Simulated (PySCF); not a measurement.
**Deuteron quadrupole couplings in `CS[Si@@H](F)C[C@@H](C)[SiH3]`**

C4H13FSSi2.
Z-matrix (Å and degrees, GFN2-xTB geometry), rows numbered from 1:
```
C 
S   1  1.8203
Si  2  2.1416  1   99.71
F   3  1.6216  2  106.82  1    41.78
C   3  1.8897  2  108.77  1   158.81
C   5  1.5318  3  114.53  2    45.98
C   6  1.5247  5  110.53  3    64.23
Si  6  1.9110  5  110.88  3  -171.64
H   1  1.0851  2  109.65  3    66.18
H   1  1.0845  2  109.51  3   -55.32
H   1  1.0847  2  106.69  3  -174.57
H   3  1.4544  2  110.93  1   -68.26
H   5  1.0916  3  109.16  2   168.90
H   5  1.0934  3  107.93  2   -75.97
H   6  1.0961  5  107.65  3   -53.01
H   7  1.0888  6  110.63  5    59.12
H   7  1.0898  6  110.80  5   -60.86
H   7  1.0877  6  110.77  5   179.25
H   8  1.4656  6  108.90  5   -59.20
H   8  1.4633  6  109.34  5  -179.11
H   8  1.4635  6  109.09  5    60.16
```

Level: PBE0/pcSseg-1 (PySCF, non-relativistic); Q(2H) = 0.00286 b; rigid geometry, the same for H and D, with no vibrational averaging.

**Question.** Rank these positions by the coupling χzz of a deuteron there, largest first.
A. H20 (Si–H hydrogen)
B. H14 (methylene hydrogen)
C. H18 (methyl hydrogen)
D. H15 (methine hydrogen)

**Answer.** C (211 kHz), B (205 kHz), D (199 kHz), A (110 kHz).

**Question.** Give the electric field gradient Vzz (the principal value of largest size), its asymmetry and the 2H coupling at each hydrogen.

**Answer.** 
| atom | bonded to | bond length (Å) | Vzz (au) | η | χzz (kHz) |
| --- | --- | --- | --- | --- | --- |
| H9 | C1 | 1.085 | 0.3153 | 0.04 | 212 |
| H10 | C1 | 1.085 | 0.3126 | 0.04 | 210 |
| H11 | C1 | 1.085 | 0.3175 | 0.05 | 213 |
| H12 | Si3 | 1.454 | 0.1661 | 0.02 | 112 |
| H13 | C5 | 1.092 | 0.3092 | 0.03 | 208 |
| H14 | C5 | 1.093 | 0.3048 | 0.03 | 205 |
| H15 | C6 | 1.096 | 0.2956 | 0.03 | 199 |
| H16 | C7 | 1.089 | 0.3115 | 0.02 | 209 |
| H17 | C7 | 1.090 | 0.3100 | 0.04 | 208 |
| H18 | C7 | 1.088 | 0.3142 | 0.02 | 211 |
| H19 | Si8 | 1.466 | 0.1622 | 0.01 | 109 |
| H20 | Si8 | 1.463 | 0.1633 | 0.01 | 110 |
| H21 | Si8 | 1.464 | 0.1631 | 0.01 | 110 |

**Question.** Average by the element that carries the hydrogen.

**Answer.** on C: 208 kHz over 9 positions, mean bond length 1.089 Å; on Si: 110 kHz over 4 positions, mean bond length 1.462 Å.

**Question.** How does χzz go with the bond length over the 9 C–H bonds?

**Answer.** A straight-line fit has a slope of -10.0 kHz for each 0.01 Å, with a correlation coefficient of -0.92, over lengths from 1.085 to 1.096 Å. The longer bonds have the smaller couplings here.

**Question.** A static deuteron (I = 1) shows a doublet split by (3/2)χ, (3/4)χ(1 + η) and (3/4)χ(1 − η) with the field along z, y and x of the gradient. What are these for H12?

**Answer.** With |χ| = 111.6 kHz and η = 0.016: 167, 85 and 82 kHz, to first order and without motion.

Isolated species at its GFN2-xTB geometry (one conformer only). GFN2-xTB bond lengths can be off by several hundredths of an ångström, more for odd bonds, and the gradients follow them. With so small a basis the couplings can be 20 % off.

The PBE0/pcSseg-1 NMR shielding run behind this (21 atoms in its input) took 2 min on one thread of Intel Xeon at 2.5 GHz, with a peak memory of 0.95 GiB. The host was shared, so the time is rough.
